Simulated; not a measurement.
## Match the barriers

Saddle point of C3H9Cl4FSiSn, singlet (SnCl₄ ([Cl][Sn]([Cl])([Cl])[Cl]) + C₃H₉FSi (C[Si](C)(C)F) → SnCl₃F ([F][Sn]([Cl])([Cl])[Cl]) + C₃H₉ClSi (C[Si](C)(C)Cl); bonds formed: Si1–Cl7, F2–Sn6; bonds broken: Si1–F2, Sn6–Cl7), PBE0-D4/def2-TZVP structure:

Si1  (-0.236, -0.357, -0.488)
F2  (1.255, 0.532, 0.554)
C3  (0.586, -1.949, 0.007)
C4  (0.362, 0.678, -1.910)
C5  (-2.000, -0.834, -0.937)
Sn6  (0.883, 1.665, 2.241)
Cl7  (-1.250, 0.877, 1.328)
Cl8  (-0.227, 2.782, 3.954)
Cl9  (1.929, 3.425, 1.199)
Cl10  (2.128, 0.158, 3.448)
H11  (0.354, -2.174, 1.052)
H12  (0.200, -2.771, -0.601)
H13  (1.670, -1.894, -0.087)
H14  (-0.060, 0.304, -2.846)
H15  (1.450, 0.694, -1.974)
H16  (0.022, 1.710, -1.784)
H17  (-2.496, -1.400, -0.145)
H18  (-2.619, 0.030, -1.185)
H19  (-1.950, -1.476, -1.825)
(Å)

Basis: def2-TZVPP, with def2-QZVPP for the basis limit; cores frozen in the correlated methods. Filled d shells of the heavier atoms are correlated. Core potentials replace the inner electrons of the atoms past krypton. The def2 sets are not built for correlating such inner shells, so the correlated values are less sure here. Extrapolation: Hartree–Fock as exp(−7.88 √X), correlation as X^−2.97. Four methods, as single points on the PBE0-D4 structures, gave these electronic barriers from the start structure: 31.70, 33.30, 38.45, 49.19 kcal/mol.

Question: The methods were, in alphabetical order, BHLYP-D4, BLYP-D4, HF, r2SCAN-D4. Which gave which? (A judgement: the text doesn't fix the answer.)

Answer: The calculation gives: r2SCAN-D4 31.70; BLYP-D4 33.30; BHLYP-D4 38.45; HF 49.19 kcal/mol. For comparison, CCSD(T) at an estimated basis limit (MP2 extrapolated from triple and quadruple zeta, plus CCSD(T) − MP2 in triple zeta) gives 33.06 kcal/mol.

No T1 diagnostic of these runs exceeds 0.012.

Ligand swaps between two centres remove the fluorinated layer in thermal atomic layer etching, and scramble precursors in the gas phase.

Labels in which every atom is bracketed show which atoms are joined, not bond orders.

For scale, one of the runs: CCSD(T)/def2-TZVPP, 510 basis functions, launched by `dft run in.yaml --threads 11 --pin off --events-out ev --progress --plain --max-ram 120832MiB --backend cuda --devices 0, --max-vram 75GiB`. Hardware: 11 CPU threads of an AMD EPYC 7R13 and one NVIDIA H100, shared host. Wall time 52 s; peak host memory 1.4 GiB.
